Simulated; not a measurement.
The numbers below are computed, except where a source is named.
The thorium ion Th84+, configuration 1s1.75 2s2 2p2.25 (fractional occupations, a model configuration). Code: a radial shooting solver on a logarithmic mesh with Libxc functionals. Model: Dirac Kohn-Sham, LDA (Slater exchange, Perdew-Wang correlation), spin-unpolarised, spherical densities, point nucleus; open shells fill j = l - 1/2 first.

Unscreened Slater integrals over Kohn-Sham orbitals (eV). Large and small components are both included. Empty in this configuration: 3s1/2.

integral,value
"F0(2p3/2,2p3/2)",449.59
"F2(2p3/2,2p3/2)",214.37
"F0(2p3/2,2p1/2)",488.93
"G2(2p3/2,2p1/2)",203.03
"F0(2p3/2,2s1/2)",438.82
"G1(2p3/2,2s1/2)",247.31
"F0(2p3/2,1s1/2)",611.53
"G1(2p3/2,1s1/2)",101.74
"F0(2p3/2,3s1/2)",234.00
"G1(2p3/2,3s1/2)",24.833
"F0(2p1/2,2p1/2)",545.43
"F0(2p1/2,2s1/2)",476.73
"G1(2p1/2,2s1/2)",234.26
"F0(2p1/2,1s1/2)",764.65
"G1(2p1/2,1s1/2)",124.12
"F0(2p1/2,3s1/2)",242.83
"G1(2p1/2,3s1/2)",25.593
"F0(2s1/2,2s1/2)",436.52
"F0(2s1/2,1s1/2)",640.90
"G0(2s1/2,1s1/2)",85.495
"F0(2s1/2,3s1/2)",233.77
"G0(2s1/2,3s1/2)",24.087
"F0(1s1/2,1s1/2)",1858.3
"F0(1s1/2,3s1/2)",285.71
"G0(1s1/2,3s1/2)",21.329
"F0(3s1/2,3s1/2)",180.32

Time and hardware: the calculation behind this took 0.05 s on one thread (processor not recorded).
